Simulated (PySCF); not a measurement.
Input for PySCF:
```python
from pyscf import gto, scf, dft, solvent

mol = gto.M(
    atom='''
B     0.31639535   -0.27710746    0.33821130
F     1.63279525   -0.44084850    0.09019323
O    -0.14638599   -0.83967889    1.45119126
H     0.47847073   -1.32136809    2.00038336
Si   -0.85820610    0.73643461   -0.88458140
H    -2.22179807    0.89199869   -0.36885763
H    -0.98669639    0.09727435   -2.20248271
H    -0.36113687    2.09261550   -1.15722923
''',
    basis='6-31g',
    verbose=4,
)

mf = dft.RKS(mol)
mf.xc = 'm062x'
mf = mf.PCM()
mf.with_solvent.method = 'IEF-PCM'
mf.with_solvent.eps = 19.264
mf.kernel()
```

Q: Estimate the HOMO energy that M062X/6-31G, IEF-PCM(2-propanol) run with PySCF returns for this input.

A: -10.18 eV

Q: Estimate the nuclear repulsion energy that M062X/6-31G, IEF-PCM(2-propanol) returns for this input.

A: 148.2269 Eh
